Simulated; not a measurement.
`C[N](C)[Zn][O][SiH3]` + HCl → `[SiH3][O][Zn][Cl]` + `CNC` at 500 K and 1 bar (ligand exchange at a Zn–N bond).

Program: an electronic-structure code. Geometries: PBE0-D4/def2-TZVP. ΔE: electronic, gas phase. CCSD(T)/CBS is the MP2 limit (def2-TZVPP, def2-QZVPP) plus CCSD(T) − MP2 in def2-TZVPP, frozen cores. This one scheme is used for every species. Scalar relativity is left out up to krypton. One conformer a species, not always the lowest.

| species | CCSD(T)/CBS energy (Eh) | H − E (kJ/mol) | S (J/(mol·K)) |
| --- | --- | --- | --- |
| `C[N](C)[Zn][O][SiH3]` | -2278.90366 | 353.7 | 536.8 |
| HCl | -460.38127 | 32.5 | 201.9 |
| `[SiH3][O][Zn][Cl]` | -2604.33020 | 120.4 | 415.6 |
| `CNC` | -135.00321 | 273.8 | 313.8 |

H − E and S are ideal-gas, rigid-rotor, harmonic terms from PBE0-D4/def2-TZVP, for one conformer and one mirror image of each species. 1 Eh = 2625.50 kJ/mol, R = 8.31446 J/(mol·K).

Task: By hand: ΔE, ΔH, ΔS and ΔG.

Result: ΔE = (-2604.33020) + (-135.00321) − (-2278.90366) − (-460.38127) = -0.04848 Eh = -127.3 kJ/mol. Δ(H − E) = 120.4 + 273.8 − 353.7 − 32.5 = 8.0, so ΔH = -119.3 kJ/mol. ΔS = 415.6 + 313.8 − 536.8 − 201.9 = -9.3 J/(mol·K). ΔG = -119.3 − 500 × (-9.3)/1000 = -114.6 kJ/mol.

Task: By hand: the equilibrium constant, and the temperature at which ΔG would vanish if ΔH and ΔS stayed fixed.

Result: log₁₀ K = −ΔG/(RT ln 10) = 12.0. ΔG = 0 at ΔH/ΔS = 12828 K, far beyond where these terms or the molecules hold.

The number of gas molecules stays the same, so ΔS is small and ΔH decides. A doubt of 5 kJ/mol in ΔE shifts log₁₀ K by 0.5 here. Other conformers and mirror images would add mixing entropy, several J/(mol·K) or more a flexible species. Modes under 60 cm⁻¹, often nearly free rotors, make the harmonic entropy too high. These are equilibria of isolated gas molecules and say nothing of rates. Largest T1 diagnostic: 0.015 (customary marks: 0.02 for closed shells, 0.045 for open ones).

Wall times of runs on species here (2 to 15 atoms): CCSD(T)/def2-QZVPP single point, 0.95 s on 2 threads; MP2/def2-QZVPP single point, 12 s on 2 threads; CCSD(T)/def2-TZVPP single point (2 runs), 0.25 to 26 s each on 2 threads; PBE0-D4/def2-TZVP vibrational analysis (4 runs), 1.5 s to 2.9 min each on 2 to 4 threads, plus one NVIDIA H100 GPU for one of the runs. They ran on AMD EPYC 7R13 or Arm Neoverse V1 (where recorded). Some hosts and some GPUs were shared, and the program was a development build.
